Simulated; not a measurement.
Excited configurations of U: one electron is placed in a higher orbital outside [Rn] 5f3 7s2. The ground configuration is [Rn] 5f3 6d1 7s2. Method: Dirac Kohn-Sham, PBE, spin-unpolarised, spherical densities, finite nucleus; open shells fill j = l - 1/2 first; Fermi nuclear charge, rms radius 5.8571 fm; computed with a radial shooting solver on a logarithmic mesh with Libxc functionals. Excitation = E - E(ground); binding = E(ion) - E, where the ion is the core of charge +1; n* = 1/sqrt(2 binding) in atomic units, and the quantum defect is n - n*.

| outer orbital | excitation (eV) | binding (eV) | quantum defect | <r> (bohr) |
|---|---|---|---|---|
| 6f5/2 | 4.729 | 0.938 | 2.192 | 16.50 |
| 7p1/2 | 1.313 | 4.354 | 5.232 | 5.030 |
| 7d3/2 | 4.138 | 1.528 | 4.016 | 11.19 |
| 7f5/2 | 5.000 | 0.666 | 2.482 | 27.61 |

The Delta-SCF ionisation energy is 5.667 eV (NIST Atomic Spectra Database: 6.194 eV, measured). Self-interaction in the functional shifts the binding energies and quantum defects, so they are the method's values and not measured ones. Spin polarisation and multiplet splitting are left out, so open shells lie too high by an amount that depends on their filling.

Beside tabulated values, note that spin-unpolarised runs miss the spin-polarisation part of the exchange energy of open shells.

Run times: 6 timed runs behind this took 0.21 to 0.29 s of wall time each (median 0.21 s), on one thread (processor not recorded).
